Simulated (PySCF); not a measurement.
## Finite-field polarisability of Te²⁺ (tellurium, charge +2)

[Kr] 4d10 5s2 5p2, high-spin 3P determinant. Computed with PySCF 2.14 in aug-cc-pVTZ-PP with one added diffuse shell each of d, f type with ECP28MDF (6s5p5d3f, 67 functions), with scalar relativity through the core potential. Frozen: 4s2 4p6 4d10. Energy changes in a uniform field (μhartree):

```json
{"axis": "x", "F (au)": "0.0036", "HF": "-100.574", "MP2": "-99.058", "CCSD": "-98.945", "CCSD(T)": "-98.907"}
{"axis": "x", "F (au)": "0.0072", "HF": "-402.329", "MP2": "-396.269", "CCSD": "-395.812", "CCSD(T)": "-395.659"}
{"axis": "y", "F (au)": "0.0036", "HF": "-100.410", "MP2": "-99.301", "CCSD": "-99.230", "CCSD(T)": "-99.212"}
{"axis": "y", "F (au)": "0.0072", "HF": "-401.721", "MP2": "-397.289", "CCSD": "-397.001", "CCSD(T)": "-396.930"}
```

By symmetry the remaining axis equals y.

(1) Derive α along x at CCSD(T) from the two fields.

(2) And the mean polarisability at each level?

Answers

(1) With ΔE = −αF²/2 − γF⁴/24, α = −(16 ΔE(F) − ΔE(2F))/(6F²) = 15.26 bohr³.

(2) The components xx, yy, zz at CCSD(T) are 15.26, 15.31, 15.31, the third axis being equal by symmetry to one of the two computed. Means: HF 15.50, MP2 15.31, CCSD 15.30, CCSD(T) 15.29 bohr³.
